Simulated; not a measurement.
Hs, 108 electrons, occupied as [Rn] 5f14 6d6 7s2 (the NIST ground configuration).

Calculated with a radial shooting solver on a logarithmic mesh with Libxc functionals: scalar-relativistic Kohn-Sham, SCAN, spin-polarised, spherical densities, finite nucleus; open shells are filled with parallel spins first (spin-orbit coupling, left out, can overturn this in heavy ions); meta-GGA in the generalised Kohn-Sham scheme; Fermi nuclear charge, rms radius 5.97 fm (estimated from 0.836 A^(1/3) + 0.57 fm).

Energy parts (eV):
| part | energy |
|---|---|
| total | -1157342.82 |
| kinetic | 1486541.20 |
| electron-nucleus | -3043915.69 |
| Hartree | 417380.99 |
| exchange-correlation | -17349.32 |

Orbitals (lengths in bohr, moments of r in powers of bohr; <r^-3> diverges for s and p1/2):
orbital  occ.  eigenvalue (eV)  <r^-3>
1s up       1        -174293.8       -
1s down     1        -174293.8       -
2s up       1        -34895.28       -
2s down     1        -34895.21       -
2p up       3        -26880.60   97520
2p down     3        -26880.52   97520
3s up       1        -9269.180       -
3s down     1        -9269.151       -
3p up       3        -7113.231   25280
3p down     3        -7113.195   25280
3d up       5        -5695.894    2336
3d down     5        -5695.827    2335
4s up       1        -2596.313       -
4s down     1        -2596.201       -
4p up       3        -1896.345    7218
4p down     3        -1896.264    7217
4d up       5        -1353.981   626.4
4d down     5        -1353.881   626.4
4f up       7        -836.3047   146.2
4f down     7        -836.1995   146.3
5s up       1        -644.0356       -
5s down     1        -643.7094       -
5p up       3        -415.0120    1980
5p down     3        -414.7925    1978
5d up       5        -220.9166   150.3
5d down     5        -220.7277   150.3
6s up       1        -104.1417       -
6s down     1        -103.0839       -
6p up       3         -47.7412   337.5
6p down     3         -46.3449   339.0
5f up       7         -43.2591   23.39
5f down     7         -42.7480   23.58
7s up       1          -8.4365       -
7s down     1          -7.0449       -
6d up       5          -6.0655   11.94
6d down     1          -4.2780   11.90

The highest occupied level is 6d down at -4.278 eV. The spin density at the nucleus is -89.53 e/bohr^3 (1s -1.48, 2s -2.10, 3s 1.47, 4s 12.07, 5s 6.97, 6s -91.47, 7s -14.98). Spin moment in Bohr magnetons: 4. Summed over all electrons, <r^2> = 82.67 bohr^2, which gives a Langevin (diamagnetic) susceptibility term of -65.5 x 10^-6 cm^3/mol. The electron density at the nucleus is 2.819e+07 e/bohr^3 (large components only). The density falls to 0.001 e/bohr^3 at r = 4.61 bohr. For comparison, the ionisation energy in NIST's Atomic Spectra Database is 7.6 eV (semi-empirical). In exact Kohn-Sham theory the highest level is minus the ionisation energy, but local and semilocal functionals leave it too shallow, through self-interaction and a potential that decays too fast; potentials with the right tail come closer.

Timing: the run behind this took 0.37 s (wall time) on one thread (processor not recorded).
